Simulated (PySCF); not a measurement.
Core levels of `C=C(C)C=[Te]`, C4H6Te

Geometry:
```json
{"atom": "C1", "x (Å)": "-0.690", "y (Å)": "1.468", "z (Å)": "0.074"}
{"atom": "C2", "x (Å)": "-0.083", "y (Å)": "0.270", "z (Å)": "-0.107"}
{"atom": "C3", "x (Å)": "-0.613", "y (Å)": "-0.986", "z (Å)": "0.515"}
{"atom": "C4", "x (Å)": "1.109", "y (Å)": "0.240", "z (Å)": "-0.923"}
{"atom": "Te5", "x (Å)": "2.226", "y (Å)": "-1.335", "z (Å)": "-1.372"}
{"atom": "H6", "x (Å)": "-1.595", "y (Å)": "1.566", "z (Å)": "0.680"}
{"atom": "H7", "x (Å)": "-0.290", "y (Å)": "2.378", "z (Å)": "-0.381"}
{"atom": "H8", "x (Å)": "0.130", "y (Å)": "-1.423", "z (Å)": "1.200"}
{"atom": "H9", "x (Å)": "-0.807", "y (Å)": "-1.749", "z (Å)": "-0.255"}
{"atom": "H10", "x (Å)": "-1.540", "y (Å)": "-0.794", "z (Å)": "1.071"}
{"atom": "H11", "x (Å)": "1.418", "y (Å)": "1.210", "z (Å)": "-1.331"}
```

Method: core levels at PBE0/pcJ-1 (dyall-v2z on Te), isolated molecule, Gaussian nuclear model, structure from PBE0-D3(BJ)/def2-SVP; PySCF 2.14.0.

Spinor energies are not binding energies: they lack relaxation and carry the functional's self-interaction error, while the splittings of deep shells compare well with spectra.

Problem. List the spinor energies −ε of Te5 between 25 eV and 9 keV with their spin–orbit splittings (spin–orbit X2C-1e with SNSO screening).

Solution. 
```json
{"shell": "2s", "−ε (eV)": "4879.5", "splitting (eV)": ""}
{"shell": "2p1/2", "−ε (eV)": "4568.2", "splitting (eV)": "273.99"}
{"shell": "2p3/2", "−ε (eV)": "4294.2", "splitting (eV)": ""}
{"shell": "3s", "−ε (eV)": "980.9", "splitting (eV)": ""}
{"shell": "3p1/2", "−ε (eV)": "852.8", "splitting (eV)": "51.62"}
{"shell": "3p3/2", "−ε (eV)": "801.2", "splitting (eV)": ""}
{"shell": "3d3/2", "−ε (eV)": "575.8", "splitting (eV)": "10.64"}
{"shell": "3d5/2", "−ε (eV)": "565.2", "splitting (eV)": ""}
{"shell": "4s", "−ε (eV)": "170.59", "splitting (eV)": ""}
{"shell": "4p1/2", "−ε (eV)": "126.00", "splitting (eV)": "9.85"}
{"shell": "4p3/2", "−ε (eV)": "116.15", "splitting (eV)": ""}
{"shell": "4d3/2", "−ε (eV)": "44.58", "splitting (eV)": "1.51"}
{"shell": "4d5/2", "−ε (eV)": "43.06", "splitting (eV)": ""}
```

Problem. What binding energies does ΔSCF with one localised hole give?

Solution. 
| atom | line | binding energy (eV) | −ε less binding energy (eV) | partner line (eV) |
| --- | --- | --- | --- | --- |
| Te5 | 3d5/2 | 576.52 | -11.32 | 3d3/2 587.16 |

−ε falls short of the binding energy where the functional's self-interaction lifts the orbital by more than relaxation lowers the ion. The partner line adds the orbital splitting. Absolute values are off by a few eV, shifts between compounds are better.

The PySCF run behind this (11 atoms in its input) took 3.7 min of wall time on one thread of Intel Xeon Platinum 8259CL, with a peak memory of 1.5 GiB. The host was shared, so the time is rough.
